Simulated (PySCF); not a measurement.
(H2Ga-mu-NHMe)3, C3H18Ga3N3.
Cartesian coordinates in Å at the PBE0-D3(BJ)/def2-SVP level; atoms count from 1:
```
atom  x, y, z in Å
Ga1   -0.0101   -1.8113   -0.7789
H2     0.5922   -3.2711   -0.7663
H3    -0.9734   -1.2885   -1.9162
N4    -0.8893   -1.4951    0.9932
C5     0.0048   -1.7201    2.1366
Ga6   -1.9206    0.2359    1.0547
H7    -1.7010    0.8926    2.4685
H8    -3.3396   -0.0886    0.4435
N9    -0.9301    1.3615   -0.2820
C10   -1.4272    2.7432   -0.2489
Ga11   1.0603    1.3254   -0.0593
H12    1.3812    1.3673    1.4837
H13    1.6653    2.3527   -1.0941
N14    1.5273   -0.5222   -0.7130
C15    2.2025   -0.5141   -2.0195
H16   -1.6236   -2.2059    1.0241
H17    0.7668   -0.9277    2.1697
H18    0.5183   -2.6942    2.0669
H19   -0.5394   -1.6785    3.0930
H20   -1.1465    0.9639   -1.1991
H21   -2.5165    2.7895   -0.4142
H22   -1.2235    3.1828    0.7397
H23   -0.9324    3.3738   -1.0056
H24    2.1847   -0.8945   -0.0255
H25    1.5150   -0.1263   -2.7855
H26    3.0940    0.1326   -2.0180
H27    2.5080   -1.5286   -2.3272
```

Probes without a nucleus sit at each ring's centroid and 1 Å off its mean plane on both sides; NICS is minus the shielding there, NICSzz its component along the normal. Level: GIAO B3LYP/pcSseg-1 (pcSseg-2 on Ga) (PySCF, non-relativistic, gas phase) on the PBE0-D3(BJ)/def2-SVP geometry, one conformer. Spin–orbit coupling is left out although an atom past zinc is present.

Ring bond lengths (Å): Ga1–N4 2.003, N4–Ga6 2.016, Ga6–N9 2.009, N9–Ga11 2.003, Ga11–N14 2.015, N14–Ga1 2.007.

Problem. What do the NICS probes read (ppm)?

Solution. 
```
                  ring                               type  NICS(0)  NICS(1), two faces  NICS(1)zz, two faces  rms pucker (Å)  centre to ring atoms, mean (Å)
Ga1–N4–Ga6–N9–Ga11–N14  6-membered ring with 3 Ga and 3 N     -2.0         -2.6 / -1.0             6.0 / 4.6            0.47                            1.88
```

Problem. What can be read from them?

Solution. 
- Ga1–N4–Ga6–N9–Ga11–N14: mean NICS(1)zz 5.3 ppm, deshielded. Ga1, N4, Ga6, N9, Ga11, N14 have four or more neighbours; no verdict on aromaticity is drawn.

Problem. At the second NICS(1) probe listed for ring Ga1–N4–Ga6–N9–Ga11–N14, 1 Å off the ring, how large is the induced field along the normal in 7.05 T applied along it?

Solution. NICSzz × B0 = 4.6 ppm × 7.05 T = 32 μT, along the applied field.

Problem. How shielded are the nuclei of the rings and their hydrogens (means over atoms taken as equivalent)?

Solution. 
```tsv
atoms	environment	σ isotropic (ppm)	principal values of the symmetric part, first atom (ppm)
Ga1 (×3)	gallium bonded to 2 N and 2 H	1455.1	1386.3, 1439.4, 1569.9
H2 (×6)	hydrogen on gallium	27.14	20.6, 22.2, 38.7
N4 (×3)	nitrogen bonded to C, 2 Ga and H	232.6	210.0, 216.1, 259.6
H16 (×3)	hydrogen on nitrogen	30.89	25.1, 27.0, 42.1
```

Problem. How do the values depend on the level or the medium?

Solution. 
```tsv
level	NICS(0), Ga1–N4–Ga6–N9–Ga11–N14	mean NICS(1)zz, Ga1–N4–Ga6–N9–Ga11–N14
B3LYP/pcSseg-1 (pcSseg-2 on Ga), gas	-2.0	5.3
PBE/pcSseg-1 (pcSseg-2 on Ga), gas	-2.1	5.2
PBE0/pcSseg-1 (pcSseg-2 on Ga), gas	-2.1	5.3
```

The geometry is the same throughout.

On an Intel Xeon 6975P-C with 2 threads, on a shared host, this took 87 s wall, 3.2 min CPU and 3.1 GiB of memory at its peak. This is the whole shielding run at B3LYP/pcSseg-1 (pcSseg-2 on Ga), SCF included.
